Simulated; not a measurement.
CH9N3Si can be A, `C[Si](N)(N)N`, or B, `CN[SiH](N)N`.

Isolated molecules relaxed with PBE0-D4/def2-TZVP; ΔE leaves out vibrations. CCSD(T)/CBS adds triple-zeta CCSD(T) − MP2 to the extrapolated MP2 energy (def2 sets, frozen cores). DFT in def2-TZVPP. B3LYP here is the variant with VWN-RPA as its local correlation; programs differ in this. One conformer a species, not always the lowest.

A:

```xyz
14

C     0.881   -0.251   -1.423
Si   -0.103    0.002    0.146
N     1.070    0.136    1.401
N    -1.197    1.284   -0.204
N    -1.132   -1.251    0.704
H     0.217   -0.435   -2.270
H     1.491    0.626   -1.665
H     1.554   -1.105   -1.325
H     1.947    0.596    1.225
H     0.776    0.271    2.355
H    -0.911    2.045   -0.797
H    -1.850    1.598    0.496
H    -2.001   -1.440    0.233
H    -0.742   -2.077    1.125
```

B:

Z-matrix (Å, degrees):
```
C
N 1 1.445
H 1 1.098 2 113.1
H 1 1.096 2 111.5 3 -121.6
H 1 1.091 2 109.2 3 119.6
Si 2 1.709 1 126.7 3 -97.9
H 2 1.008 1 113.9 3 59.6
N 6 1.717 2 103.5 1 -171.2
N 6 1.715 2 105.4 1 -41.1
H 6 1.493 2 119.5 1 74.2
H 8 1.007 6 119.8 2 -156.7
H 8 1.007 6 121.2 2 56.4
H 9 1.007 6 121.9 2 -54.8
H 9 1.006 6 120.1 2 155.4
```

Q: Which is lower in electronic energy at CCSD(T)/CBS, and by how much? (An estimate is asked.)

A: The calculation gave: A, by 21.0 kcal/mol.

Q: Give E(B) − E(A) in kcal/mol with PBE-D4, HF/def2-TZVPP, CCSD/def2-TZVPP, B3LYP-D4, B3LYP, PBE0-D4, ωB97M-V. (An estimate is asked.)

A: Computed: PBE-D4 19.9, HF/def2-TZVPP 18.6, CCSD/def2-TZVPP 20.3, B3LYP-D4 19.7, B3LYP 19.2, PBE0-D4 20.3, ωB97M-V 20.9. None reverses the order clearly.

Largest T1 diagnostic: 0.010.

In def2-TZVPP, CCSD(T) changes the Hartree–Fock value by +1.8 kcal/mol (the triples alone add +0.1 kcal/mol) and MP2 changes it by +2.7 kcal/mol.

Wall-clock times of runs on species here (14 atoms): PBE-D4/def2-TZVPP single point (2 runs), 2.9 to 3 s each; PBE0-D4/def2-TZVPP single point (2 runs), 2.9 to 3.5 s each; B97M-V/def2-TZVPP single point, 7.5 s; wB97M-V/def2-TZVPP single point (2 runs), 10 to 14 s each; PBE0-D4/def2-TZVP vibrational analysis, 2.9 min; CCSD(T)/def2-TZVPP single point (2 runs), 2.7 to 4.9 min each. They ran on 4 threads of Arm Neoverse V1 or Intel Xeon at 2.8 GHz. The hosts were shared, and the program was a development build.
